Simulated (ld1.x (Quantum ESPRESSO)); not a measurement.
## How hard is this Th TM semilocal potential?

Th, norm-conserving Troullier–Martins (semilocal form), made with ld1.x (Quantum ESPRESSO) 7.5 (PBEsol, scalar-relativistic). Core [Xe] 4f14 5d10 6s2, reference 5f0 6p6 6d2 7s2 7p0. Waves: 7s (bound): rc 2.90 bohr; 6p (bound): rc 2.10 bohr; 6d (bound): rc 3.90 bohr; 5f (bound, empty): rc 2.05 bohr. Local part: the f channel. Core correction: Bessel-smoothed model core inside 1.15 bohr.

The pseudo-atom Hamiltonian at the reference potential is diagonalised in spherical Bessel functions j_l(qr) that vanish at 20 bohr, with q² up to the cutoff. All-electron valence levels (Ry): 7s -0.3269, 6p -1.7161, 7p -0.0903, 6d -0.2280, 5f -0.2821.

Problem. How do the lowest levels (Ry) of each channel move with the cutoff, and are there ghosts?

Solution.

```csv
cutoff (Ry),s #1,s #2,p #1,p #2,p #3,d #1,f #1,f #2,Σ f·Δε (mRy)
8,-0.3245,0.0019,-1.6448,-0.0861,0.0546,-0.2256,0.0894,0.1900,437.6
10,-0.3250,0.0018,-1.6485,-0.0862,0.0546,-0.2277,0.0893,0.1892,410.2
15,-0.3260,0.0016,-1.6925,-0.0891,0.0537,-0.2280,0.0891,0.1861,143.4
18,-0.3266,0.0016,-1.7056,-0.0903,0.0534,-0.2280,0.0890,0.1836,63.8
21,-0.3266,0.0016,-1.7117,-0.0911,0.0532,-0.2280,0.0888,0.1784,27.1
30,-0.3268,0.0015,-1.7137,-0.0914,0.0531,-0.2280,0.0365,0.0928,14.8
35,-0.3268,0.0015,-1.7147,-0.0915,0.0531,-0.2280,-0.0885,0.0906,8.5
40,-0.3268,0.0015,-1.7154,-0.0915,0.0530,-0.2280,-0.1574,0.0904,4.2
45,-0.3269,0.0015,-1.7160,-0.0916,0.0530,-0.2280,-0.2270,0.0902,1.1
55,-0.3269,0.0015,-1.7160,-0.0916,0.0530,-0.2280,-0.2686,0.0901,0.6
60,-0.3269,0.0015,-1.7160,-0.0916,0.0530,-0.2280,-0.2763,0.0901,0.5
400,-0.3269,0.0015,-1.7161,-0.0916,0.0530,-0.2280,-0.2821,0.0901,0.0
```

Result: no extra level below or beside the all-electron valence levels (s, p, d, f tested); the semilocal form is local in each channel, so this says nothing of the separable form that plane-wave codes build from it; 10 mRy is reached at 35 Ry and 1 mRy at 50 Ry.

The cutoffs count occupied waves only; the empty 5f level needs 60 Ry at the loose tolerance. 2 of 7 tests not solved or not reliable.

Run time: the calculation behind this needed 3.1 s (wall time) on one thread (processor not recorded).
